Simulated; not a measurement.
Born–Oppenheimer molecular dynamics of Ge2H6 (8 atoms, charge 0, multiplicity 1). It starts from a relaxed structure.

Computed with RKS PBE/def2-SVP.

```
ensemble        : NVT, Langevin thermostat
time step       : 0.5 fs
steps asked     : 300
set temperature : 1500 K
friction        : 0.5 /fs
seed            : 396619
```

First frame:

```xyz
8
Properties=species:S:1:pos:R:3
Ge 0.000 0.000 -0.018
Ge 0.001 0.000 2.419
H -1.435 -0.236 2.961
H 0.923 -1.124 2.963
H 0.513 1.361 2.963
H 1.441 0.198 -0.560
H -0.892 1.148 -0.562
H -0.549 -1.347 -0.562
```

**Question.** What does the run give?

**Answer.** All steps were run.

```json
{"steps done": "300", "time covered": "150 fs", "mean temperature over the second half": "1558 K", "spread of the potential energy over the second half": "28.8 meV per atom", "mean potential energy of the second half above the start": "150.5 meV per atom"}
```

A run of 0.15 ps of so small a system gives no equilibrium averages. The friction is so strong that the motion is overdamped, so the time scale means little.

**Question.** What happens to the structure?

**Answer.** The same pairs are bonded in the first frame and the last. Pairs count as bonded within 1.25 times the sum of covalent radii (0.12 Å more for H–H). Another seed would give other details.

**Question.** How do temperature and energy run in time?

**Answer.** 
```csv
time (fs),T (K),potential energy less start (eV)
0.0,1312,0.000
7.5,1200,0.733
15.0,2054,1.097
22.5,1383,0.950
30.0,1307,0.871
37.5,690,0.794
45.0,1145,0.945
52.5,1331,0.958
60.0,780,0.772
67.5,1349,0.629
75.0,2175,0.452
82.5,1444,1.165
90.0,1826,1.680
97.5,1290,1.182
105.0,2494,1.367
112.5,985,1.262
120.0,1883,1.253
127.5,1237,1.296
135.0,1563,1.119
142.5,996,0.930
150.0,995,0.832
```

Run time: 12 min on 1 thread of Arm Neoverse V1, on a shared host, peak memory 0.12 GiB.
